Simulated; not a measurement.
Coulomb parameter of the 5d shell of the iridium ion Ir3+ in the model configuration [Xe] 4f14 5d4 6p2, as a second difference U = [E(n + 0.5) + E(n - 0.5) - 2 E(n)] / (0.5)^2 with all orbitals relaxed. "Bare": the charge of the atom changes with n. "Screened": the 6p shell takes up the change at fixed total charge, which measures U(5d,5d) + U(6p,6p) - 2 U(5d,6p). All-electron calculation, Dirac Kohn-Sham, PBE, spin-unpolarised, spherical densities, finite nucleus; open shells are shared between the two j in proportion to 2j + 1; Fermi nuclear charge, rms radius 5.4032 fm. Program: a radial shooting solver on a logarithmic mesh with Libxc functionals. Estimate both.

Answer. U(bare) = 13.378 eV, U(screened by 6p) = 2.221 eV.

Timing: 5 timed runs behind this took 0.19 s of wall time each, on one thread (processor not recorded).
